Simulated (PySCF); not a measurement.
C₃H₈In, quartet, at a GFN2-xTB geometry of the parent state (such geometries of metal compounds can be far from the true shape) (a higher spin typed on purpose: In(CH₃)(C₂H₅) is a radical with a doublet ground state, so the quartet is an excited state) (core potentials on In).

Here is a job for PySCF.
```python
from pyscf import gto, scf, dft

mol = gto.M(
    atom='''
In    0.180383    0.451338    0.200769
C    -1.561851    1.146072    1.674964
H    -1.894097    0.254443    2.206083
H    -2.386511    1.537348    1.079984
H    -1.243701    1.899721    2.392665
C    -0.155828   -1.704880   -0.895024
C     0.835226   -2.012747   -1.996975
H    -1.178863   -1.649088   -1.274179
H    -0.111466   -2.444806   -0.092684
H     1.853456   -2.044741   -1.606074
H     0.790707   -1.255953   -2.782148
H     0.626431   -2.983154   -2.459134
''',
    basis='def2-sv(p)',
    ecp={'In': 'def2-sv(p)'},
    charge=0,
    spin=3,
    verbose=4,
)

mf = dft.UKS(mol)
mf.xc = 'm062x'
mf.kernel()
```

**Question.** Estimate the total energy that M062X/def2-SV(P) (PySCF) returns for this input.

**Answer.** -308.8475 Eh

**Question.** Give the <S^2> at the level M062X/def2-SV(P).

**Answer.** 3.767

**Question.** Give the HOMO energy at the level M062X/def2-SV(P).

**Answer.** -3.81 eV

**Question.** Give the Mulliken (on the basis functions themselves) charges in atom order at the level M062X/def2-SV(P).

**Answer.** In1 -0.06, C2 -0.55, H3 0.16, H4 0.17, H5 0.17, C6 -0.36, C7 -0.35, H8 0.17, H9 0.18, H10 0.16, H11 0.16, H12 0.15

These values belong to the state on which the SCF converged, which isn't shown to be the lowest.
